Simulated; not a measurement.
A set of 12 reactions (substitution), with CCSD(T)/CBS values in kJ/mol:

| reaction | ΔE |
| --- | --- |
| `C=COCCO` + `NBF` → `OCNBF` + `C=COC` | 33.6 |
| `[OH][AlH][CH2]Br` + HBr → `BrCBr` + `[OH][AlH2]` | 79.5 |
| `CC(C)[NH][InH][Cl]` + `[NH2][Ga]([Cl])[Cl]` → `CC(C)[NH][Ga]([Cl])[Cl]` + `[NH2][InH][Cl]` | 1.0 |
| `CNC(C)=O` + `NB(F)[SiH2]Cl` → `CNB(F)[SiH2]Cl` + `CC(N)=O` | 6.9 |
| `C[SiH](S)CS` + `N=CBr` → `C/N=C\Br` + `SC[SiH2]S` | 48.6 |
| `C[Te][SiH](O)F` + `N#CCCO` → `COCCC#N` + `O[SiH](F)[TeH]` | 50.2 |
| `COB(F)OC` + `FC(F)(F)[SeH]` → `C[Se]C(F)(F)F` + `COB(O)F` | -63.8 |
| `[OH][AlH][CH]=S` + `C=C(O)O` → `C=C(O)OC=S` + `[OH][AlH2]` | 51.0 |
| `CCSSCC` + `O=C(O)O` → `COC(=O)O` + `CCSSC` | 49.2 |
| `CN[SiH](N)N` + `F[Si](F)(S)Cl` → `CS[Si](F)(F)Cl` + `N[SiH](N)N` | -33.7 |
| `CC(C)[O][Cd][O]C(C)C` + `[OH][Ge][OH]` → `CC(C)[O][Ge][OH]` + `CC(C)[O][Cd][OH]` | -2.3 |
| `C[O][SnH]([OH])[OH]` + `CCC(=O)O` → `CCC(=O)OC` + `[OH][SnH]([OH])[OH]` | -17.1 |

Gas-phase electronic energies from the program, PBE0-D4/def2-TZVP geometries. CCSD(T)/CBS is the MP2 limit (def2-TZVPP, def2-QZVPP) plus CCSD(T) − MP2 in def2-TZVPP, frozen cores. This one scheme is used for every species. Functionals use def2-TZVPP. B3LYP here is the variant with VWN-RPA as its local correlation; programs differ in this. def2 core potentials past Kr. For Br, Cd, Ga, Ge, In, Se, Sn, Te outer-core shells are correlated without core-valence functions, which leaves a few kJ/mol of doubt a bond. Scalar relativity is left out up to krypton. Each species was taken in one conformer, which may not be the lowest. Close contacts that the SMILES don't draw, and that count in the energies: Br···Al 2.72 Å in `[OH][AlH][CH2]Br`.

Question: Give the mean, mean absolute and largest difference (level minus CCSD(T)/CBS, kJ/mol) for: PBE-D4, r2SCAN-D4, PBE0-D4, B3LYP-D4, PBE, r2SCAN, PBE0, HF/def2-TZVPP, CCSD/def2-TZVPP, CCSD(T)/def2-TZVPP, MP2/def2-QZVPP, SCS-MP2/def2-QZVPP, HF/CBS(def2), MP2/CBS(def2). (An estimate is asked.)

Answer: Computed: 
| level | mean | mean absolute | largest |
| --- | --- | --- | --- |
| PBE-D4 | -3.0 | 5.2 | -22.2 |
| r2SCAN-D4 | -2.0 | 4.6 | -20.4 |
| PBE0-D4 | -1.5 | 3.6 | -14.9 |
| B3LYP-D4 | -3.0 | 5.6 | -17.1 |
| PBE | -3.6 | 5.6 | -21.7 |
| r2SCAN | -2.2 | 4.5 | -19.8 |
| PBE0 | -2.0 | 3.8 | -14.4 |
| HF/def2-TZVPP | -2.7 | 6.4 | -16.7 |
| CCSD/def2-TZVPP | -0.3 | 2.7 | -9.0 |
| CCSD(T)/def2-TZVPP | -0.5 | 2.3 | -7.3 |
| MP2/def2-QZVPP | -0.5 | 2.4 | -6.9 |
| SCS-MP2/def2-QZVPP | -1.5 | 1.6 | -7.4 |
| HF/CBS(def2) | -2.7 | 6.5 | -15.9 |
| MP2/CBS(def2) | -0.2 | 3.0 | -8.0 |

The largest T1 diagnostic in the set is 0.016, for `CC(C)[O][Cd][OH]` (customary mark 0.02).

CCSD(T)/CBS is a level of theory with its own doubt, and the functionals carry their triple-zeta basis error, so these figures describe this set and don't rank the functionals.

Wall-clock times of runs on species here (2 to 23 atoms): PBE-D4/def2-TZVPP single point (47 runs), 0.45 to 8 s each on 2 to 4 threads, plus one NVIDIA H100 GPU for 8 of the runs; r2SCAN-D4/def2-TZVPP single point (47 runs), 0.8 to 12 s each on 2 to 4 threads, plus one NVIDIA H100 GPU for 8 of the runs; PBE0-D4/def2-TZVP relaxation (47 runs), 2.5 to 98 s each on 2 to 4 threads, plus one NVIDIA H100 GPU for 9 of the runs; PBE0-D4/def2-TZVP vibrational analysis (32 runs), 3.5 s to 4.8 min each on 2 to 4 threads, plus one NVIDIA H100 GPU for 4 of the runs. They ran on various AMD EPYC, Arm Neoverse and Intel Xeon processors (where recorded). Some hosts and some GPUs were shared with other jobs. The program was a development build.
